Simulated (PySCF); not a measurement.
Identify the unknown among the candidates.

All candidates are C2H13O2PSi3.

| technique | computed result |
| --- | --- |
| NMR, other nuclei | isotropic shieldings of nuclei other than C and H, by class: 240 (1 O), 270 (1 O), 365 (1 Si), 439 (1 Si), 471 (1 Si), 623 (1 P) ppm [GIAO PBE0/pcSseg-1] |
| 13C NMR | chemical shifts (computed TMS as zero) by class: 61.6 (1 C), 19.4 (1 C) ppm [GIAO PBE0/pcSseg-1] |
| Dipole | 2.63 D [PBE0/pcSseg-1] |
| Rotational structure | rotational constants A, B, C: 1.478, 0.448, 0.366 GHz [GFN2-xTB] |
| 1H NMR | chemical shifts (computed TMS as zero) by class: 5.29 (1 H), 4.38 (1 H), 4.23 (1 H), 4.01 (1 H), 3.90 (1 H), 3.33 (1 H), 3.04 (1 H), 1.86 (1 H), 1.31 (3 H), 1.03 (2 H) ppm [GIAO PBE0/pcSseg-1] |

Gas-phase values; electronic properties from PySCF, density fitting. Levels stand in brackets. The structure is a single GFN2-xTB conformer in the gas phase; no vibrational or solvent corrections. Each NMR value is the plain mean over a class of atoms that symmetry, rotation or inversion makes alike.

**Question.** Which candidate is it?
A. `CO[Si@@H](O[SiH3])[Si@@H](C)P`
B. `CCO[Si@H](O)[SiH2][SiH2]P`
C. `CO[SiH](OC)P([SiH3])[SiH3]`
D. `C[C@@H]([SiH3])O[Si@@H](P)O[SiH3]`
E. `OCCO[SiH2]P([SiH3])[SiH3]`

**Answer.** B. It is `CCO[Si@H](O)[SiH2][SiH2]P`. Numbering: `[CH3:1][CH2:2][O:3][Si@H:4]([OH:5])[SiH2:6][SiH2:7][PH2:8]`. 2 carbons fall into 2 classes; from least to most shielded: sp3 carbon bound to oxygen [C2] (61.6 ppm), methyl carbon [C1] (19.4 ppm). Hydrogen classes from least to most shielded: 1 H on an oxygen-bound silicon, Si4 (5.29 ppm), 1 H on an SiH2 silicon, Si7 (4.38 ppm), 1 H on an sp3 carbon bound to oxygen, C2 (4.23 ppm), 1 H on an sp3 carbon bound to oxygen, C2 (4.01 ppm), 1 H on an SiH2 silicon, Si7 (3.90 ppm), 1 H on an SiH2 silicon, Si6 (3.33 ppm), 1 H on an SiH2 silicon, Si6 (3.04 ppm), 1 H on a silanol oxygen, O5 (1.86 ppm), 3 H on a methyl carbon, C1 (1.31 ppm, a mean of values up to 0.5 ppm apart in this geometry), 2 H on a three-coordinate phosphorus, P8 (1.03 ppm). The other shieldings belong to: 240 ppm, silyl ether oxygen [O3]; 270 ppm, silanol oxygen [O5]; 365 ppm, oxygen-bound silicon [Si4]; 439 ppm, SiH2 silicon [Si7]; 471 ppm, SiH2 silicon [Si6]; 623 ppm, three-coordinate phosphorus [P8]. The optimised geometry has point group C1 and is an asymmetric top.

The others, at the same levels:
- `OCCO[SiH2]P([SiH3])[SiH3]` fails: its computed 13C shifts are 68.7 (1 C), 65.5 (1 C) ppm, 1H shifts are 5.43 (2 H), 4.10 (6 H), 4.06 (2 H), 3.96 (2 H), 1.58 (1 H) ppm and rotational constant A is 1.679 GHz (against 1.478 GHz).
- `C[C@@H]([SiH3])O[Si@@H](P)O[SiH3]` fails: its computed 13C shifts are 62.9 (1 C), 24.3 (1 C) ppm, 1H shifts are 5.83 (1 H), 5.12 (3 H), 3.97 (1 H), 3.92 (3 H), 1.42 (3 H), 1.03 (2 H) ppm and rotational constant A is 1.118 GHz (against 1.478 GHz).
- `CO[Si@@H](O[SiH3])[Si@@H](C)P` fails: its computed 13C shifts are 52.1 (1 C), -1.5 (1 C) ppm, 1H shifts are 5.41 (1 H), 5.20 (3 H), 4.37 (1 H), 3.93 (3 H), 0.93 (2 H), 0.25 (3 H) ppm and rotational constant A is 1.083 GHz (against 1.478 GHz).
- `CO[SiH](OC)P([SiH3])[SiH3]` fails: it has 1 carbon class against 2; its computed 13C shifts are 53.0 (2 C) ppm, 1H shifts are 5.34 (1 H), 4.12 (6 H), 3.84 (6 H) ppm and rotational constant A is 1.110 GHz (against 1.478 GHz).

Each candidate is one conformer, not necessarily the lowest. The conformers computed, where there is a choice (atom-mapped SMILES and torsion angles):
- `[CH3:1][C@@H:2]([SiH3:3])[O:4][Si@@H:5]([PH2:6])[O:7][SiH3:8]`: C1–C2–O4–Si5 84°, C2–O4–Si5–P6 35°, O4–Si5–O7–Si8 -26°, H–P6–Si5–O4 -89°, H–P6–Si5–O4 177°
- `[CH3:1][O:2][Si@@H:3]([O:4][SiH3:5])[Si@@H:6]([CH3:7])[PH2:8]`: C1–O2–Si3–O4 47°, O2–Si3–O4–Si5 76°, O2–Si3–Si6–C7 80°, H–P8–Si6–Si3 -136°, H–P8–Si6–Si3 -44°
- `[CH3:1][O:2][SiH:3]([O:4][CH3:5])[P:6]([SiH3:7])[SiH3:8]`: C1–O2–Si3–O4 161°, O2–Si3–O4–C5 56°, O2–Si3–P6–Si7 62°

The conformers of `CCO[Si@H](O)[SiH2][SiH2]P` and `OCCO[SiH2]P([SiH3])[SiH3]` aren't listed.

Timing: 5 timed runs behind this (PBE0/pcSseg-1 NMR shielding; inputs of 21 atoms) took 46 s to 2.5 min of wall time each (median 80 s), on one thread of various Arm Neoverse and Intel Xeon processors. The hosts were shared with other jobs, which can slow a run.
